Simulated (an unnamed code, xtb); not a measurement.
One start relaxed at several levels (xtb for GFN2-xTB, else the unnamed code in def2-TZVP; the unnamed code runs restricted): C2H11NSi2, drawn as C[C@H](N)[SiH2][SiH3].

```xyz
16

Si    -0.0188     1.9266    -1.2775
C     -1.2169    -0.7596     1.0639
N      1.1715    -0.2686     1.3435
C      0.1920    -0.9527     0.5011
Si     0.2871    -0.2877    -1.2571
H     -1.3575     2.2399    -0.7565
H      0.9997     2.5644    -0.4304
H      0.1018     2.4245    -2.6557
H     -1.9645    -1.2618     0.4134
H     -1.4653     0.3206     1.1382
H     -1.2840    -1.2088     2.0773
H      2.1267    -0.4765     0.9710
H      1.1388    -0.6949     2.2983
H      0.4205    -2.0411     0.4692
H      1.6128    -0.5912    -1.8157
H     -0.7439    -0.9329    -2.0833
```
Charge 0, spin multiplicity 1.

Bonds are judged by distance (1.2 times the sum of covalent radii, 1.32 for bridging hydrogen, 1.5 where pieces are held stiffly; atoms across a flat four-ring of two O, N, S or halogen bridges, and doubly bridged s-block atoms, are not joined).

```
level     first stationary point  lowering from it (kcal/mol)  final structure  point group  C–C bonds (Å)  C–N bonds (Å)  C–Si bonds (Å)  lowest mode (cm⁻¹)  rough cost (core-s, shared machine)
--------  ----------------------  ---------------------------  ---------------  -----------  -------------  -------------  --------------  ------------------  -----------------------------------
GFN2-xTB                 minimum                          0.0       same bonds           C1          1.522          1.463           1.918                  32                                    -
PBE                      minimum                          0.0       same bonds           C1          1.529          1.475           1.914                  41                                  500
PBE0                     minimum                          0.0       same bonds           C1            [?]            [?]             [?]                  42                                  800
```

Problem. Estimate the withheld PBE0 entries.

Solution. 
- PBE0, C–C bonds (Å): 1.520
- PBE0, C–N bonds (Å): 1.462
- PBE0, C–Si bonds (Å): 1.900

GFN2-xTB: Another start of this set ends 43.5 kcal/mol lower at this level (C[SiH2]N[SiH2]C; C1).
PBE: Another start of this set ends 50.6 kcal/mol lower at this level (C[SiH2]N[SiH2]C; C1).
PBE0: Another start of this set ends 53.1 kcal/mol lower at this level (C[SiH2]N[SiH2]C; C1).
